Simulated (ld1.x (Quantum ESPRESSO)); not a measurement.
Building the TM potential for Mg (Z = 12) (PBE, fully relativistic).

magnesium, norm-conserving Troullier–Martins (Kleinman–Bylander form), made with ld1.x (Quantum ESPRESSO) 7.5 (PBE, fully relativistic). Core [He], reference 2s2 2p6 3s2 3p0. Waves: 2s (bound): rc 1.10 bohr; 2p (bound): rc 1.10 bohr. Local part: all-electron potential smoothed inside 0.85 bohr (lloc = -1). Core correction: none.

Open shells are filled in proportion to 2j + 1 (rel_dist='average').

Occupied shells without a wave of their own: 3s. They enter only through the test configuration that unscreens the potential.

All-electron outer shells of the reference configuration (PBE, scalar-relativistic, ld1.x):

```tsv
shell	level (eV)	outermost node (bohr)	outermost maximum (bohr)
1s	-1259.65	–	0.09
2s	-79.85	0.18	0.54
2p	-46.61	–	0.48
3s	-4.70	0.90	2.56
3p	-1.33	0.96	3.46
```

Calculated quality:

* Cutoffs needed: 140 Ry and 260 Ry (the cutoffs (Ry, on a coarse ladder) from which the occupation-weighted sum of valence levels, in a spherical-Bessel basis at the reference potential, stays within 10 and 1 mRy of its value at 400 Ry)
* Ghost test: no extra level below or beside the all-electron valence levels (s, p1/2, p3/2, d, f tested) (spherical-Bessel basis up to 400 Ry, 20 bohr box)
* Largest excitation error: +204 meV (all-electron minus pseudo) for 2s2 2p5 3s2 3p0, out of 7 test configurations

Generation and tests took about 1.7 s on one core of a shared server CPU.
